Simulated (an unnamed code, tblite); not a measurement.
Removing an electron: In(NH2tBu)Me3 (C7H20InN). Total charge 0; singlet. Geometry: PBE-D4/def2-SVP. The unnamed code, gas phase; energy differences of separate SCF runs; the oxidised species was run as a doublet alone.

```xyz
29

In   -0.289    1.800   -0.545
N    -0.623   -0.630   -0.328
C     0.223   -1.584    0.448
C    -0.375   -3.001    0.372
C     1.630   -1.566   -0.164
C     0.264   -1.100    1.904
H    -1.594   -0.675    0.017
H    -0.676   -0.939   -1.310
H    -1.400   -3.026    0.798
H     0.242   -3.725    0.942
H    -0.428   -3.358   -0.678
H     1.610   -1.889   -1.226
H     2.067   -0.550   -0.126
H     2.298   -2.258    0.385
H     0.696   -0.083    1.972
H    -0.754   -1.066    2.345
H     0.876   -1.786    2.522
C     1.703    1.884   -1.484
H     1.815    1.103   -2.263
H     2.520    1.763   -0.744
H     1.839    2.868   -1.978
C    -0.564    2.434    1.550
H    -0.883    3.497    1.578
H     0.368    2.346    2.144
H    -1.355    1.836    2.048
C    -2.061    1.903   -1.864
H    -2.976    1.540   -1.350
H    -1.923    1.311   -2.793
H    -2.251    2.953   -2.168
```

In the def2 sets In takes a core potential; there is no spin–orbit coupling. The xTB rows come from tblite. Single mean-field runs in def2-TZVP are fitted with def2-universal-jkfit.

| level | −HOMO (eV) | vertical IE (eV) | −LUMO (eV) | HOMO–LUMO gap (eV) |
| --- | --- | --- | --- | --- |
| GFN1-xTB | 10.20 | 12.65 | 5.14 | 5.06 |
| GFN2-xTB | 9.45 | 12.03 | 4.69 | 4.76 |

Problem. Estimate the rows for PBE0-D4/def2-TZVP, ωB97M-V/def2-TZVP.

Solution. 
```csv
level,−HOMO (eV),vertical IE (eV),−LUMO (eV),HOMO–LUMO gap (eV)
PBE0-D4/def2-TZVP,6.39,8.13,-0.09,6.48
ωB97M-V/def2-TZVP,8.60,8.37,-1.41,10.01
```

Run but left out: PBE-D4/def2-TZVP (charge +1 doublet: an occupied level 0.22 eV above an empty one).  Raw xTB energy differences between charge states are shifted by several eV; the methods need an empirical correction for them.

Wall times with 29 atoms in the input: PBE0-D4/def2-TZVP single point in the unnamed code (2 runs), 4.9 to 9 s each on one NVIDIA H100 GPU, with 2 threads; wB97M-V/def2-TZVP single point in the unnamed code (2 runs), 4.4 to 14 s each on one NVIDIA H100 GPU, with 2 threads. They ran on 2 threads of AMD EPYC 7R13, plus one NVIDIA H100 GPU. Each time covers all that its run computed. The hosts and some GPUs were shared with other jobs. The unnamed code was a development build.
